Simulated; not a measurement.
Reactions of `S[SiH2][O][GeH3]`.

Computed with an electronic-structure code on PBE0-D4/def2-TZVP structures; ΔE is electronic, products minus reactants. CBS: MP2 limit from def2 TZ/QZ plus the TZ coupled-cluster correction, frozen cores. This one scheme is used for every species, atoms too. For atomizations the MP2-based limit and the directly extrapolated one differ by several kJ/mol either way, and by 10 to 25 for some Ge, Se and Sn compounds, so smaller differences from it don't rank the levels. DFT in def2-TZVPP. Open shells (•) are unrestricted, without spin–orbit coupling. Spin–orbit coupling would lower the free atoms: a little for O, S, Si; clearly for Ge. For Ge, Se outer-core shells are correlated without core-valence functions, so the limit isn't a true one: a few kJ/mol of doubt a bond, and 10 to 20 or more in all where bonds break to atoms. Scalar relativity is left out up to krypton. Each species was taken in one conformer, which may not be the lowest.

| reaction | r2SCAN-D4 (eV) | MP2/CBS(def2) (eV) | HF/CBS(def2) (eV) | ωB97M-V (eV) | CCSD(T)/CBS(def2) (eV) |
| --- | --- | --- | --- | --- | --- |
| `S[SiH2][O][GeH3]` + `[AlH2][CH2][AlH2]` → `[AlH2][CH]([AlH2])[GeH3]` + `O[SiH2]S` | 0.36 | 0.29 | 0.59 | 0.37 | 0.30 |
| `S[SiH2][O][GeH3]` + NH₃ → `N[SiH2][O][GeH3]` + H₂S | 0.11 | 0.12 | -0.06 | 0.07 | 0.09 |
| `S[SiH2][O][GeH3]` + HCl → `Cl[SiH2][O][GeH3]` + H₂S | -0.42 | -0.43 | -0.57 | -0.45 | -0.43 |
| `S[SiH2][O][GeH3]` + CH₃OH → `CO[SiH2][O][GeH3]` + H₂S | -0.38 | -0.38 | -0.59 | -0.41 | -0.40 |
| `S[SiH2][O][GeH3]` + `OCS` → `SCO[SiH2]S` + `[OH][GeH3]` | 0.09 | 0.10 | 0.23 | 0.11 | 0.12 |
| `S[SiH2][O][GeH3]` + H₂ → `[SiH3][O][GeH3]` + H₂S | 0.63 | 0.66 | 0.27 | 0.56 | 0.57 |
| `S[SiH2][O][GeH3]` + H₂Se → `S[SiH2][SeH]` + `[OH][GeH3]` | 0.56 | 0.54 | 0.76 | 0.60 | 0.58 |
| `S[SiH2][O][GeH3]` + `CC(O)=S` → `CC(=S)[O][GeH3]` + `O[SiH2]S` | 0.44 | 0.42 | 0.52 | 0.45 | 0.42 |
| `S[SiH2][O][GeH3]` + H–F → `F[SiH2][O][GeH3]` + H₂S | -0.88 | -0.81 | -1.19 | -0.90 | -0.86 |
| `S[SiH2][O][GeH3]` → Ge• + 6 H• + O• + S• + Si• | 32.12 | 32.42 | 23.40 | 32.09 | 32.27 |

Largest T1 diagnostic: 0.017, for `CC(O)=S`.

Wall-clock times of runs on species here (2 to 13 atoms): PBE0-D4/def2-TZVPP single point (22 runs), 0.05 to 17 s each on 2 to 4 threads, plus one NVIDIA H100 GPU for one of the runs; B97M-V/def2-TZVPP single point (19 runs), 0.15 to 16 s each on 2 to 4 threads; PBE0-D4/def2-TZVP relaxation (22 runs), 0.15 s to 5.7 min each on 2 to 4 threads, plus one NVIDIA H100 GPU for one of the runs; PBE0-D4/def2-TZVP vibrational analysis (19 runs), 0.15 s to 7.6 min each on 2 to 4 threads. They ran on various AMD EPYC, Arm Neoverse and Intel Xeon processors (where recorded). Some hosts and some GPUs were shared, so the times are rough. The program was a development build.
